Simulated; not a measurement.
Excited configurations of the nobelium ion No3+: one electron is placed in a higher orbital outside [Rn] 5f12. The ground configuration is [Rn] 5f13. Calculated with a radial shooting solver on a logarithmic mesh with Libxc functionals: scalar-relativistic Kohn-Sham, BLYP, spin-polarised, spherical densities, finite nucleus; open shells are filled with parallel spins first (spin-orbit coupling, left out, can overturn this in heavy ions); Fermi nuclear charge, rms radius 5.9 fm (estimated from 0.836 A^(1/3) + 0.57 fm). Excitation = E - E(ground); binding = E(ion) - E, where the ion is the core of charge +4; n* = 4/sqrt(2 binding) in atomic units, and the quantum defect is n - n*.

| outer orbital | excitation (eV) | binding (eV) | n* | quantum defect | eigenvalue (eV) |
|---|---|---|---|---|---|
| 6d | 13.768 | 30.799 | 2.659 | 3.341 | -25.824 |
| 6f | 30.419 | 14.148 | 3.923 | 2.077 | -11.822 |
| 7s | 12.905 | 31.662 | 2.622 | 4.378 | -27.829 |
| 7p | 21.290 | 23.277 | 3.058 | 3.942 | -20.374 |
| 7d | 29.164 | 15.403 | 3.759 | 3.241 | -13.525 |
| 7f | 35.179 | 9.388 | 4.815 | 2.185 | -8.123 |

The Delta-SCF ionisation energy is 44.567 eV (NIST Atomic Spectra Database: 41.5 eV, semi-empirical). Self-interaction in the functional shifts the binding energies and quantum defects, so they are the method's values and not measured ones. Open shells are spherical and high-spin; term and fine-structure splittings are not resolved. Spin-orbit splitting is averaged out at the scalar-relativistic level.

Time and hardware: 8 timed runs behind this took 0.26 to 0.34 s of wall time each (median 0.28 s), on one thread (processor not recorded).
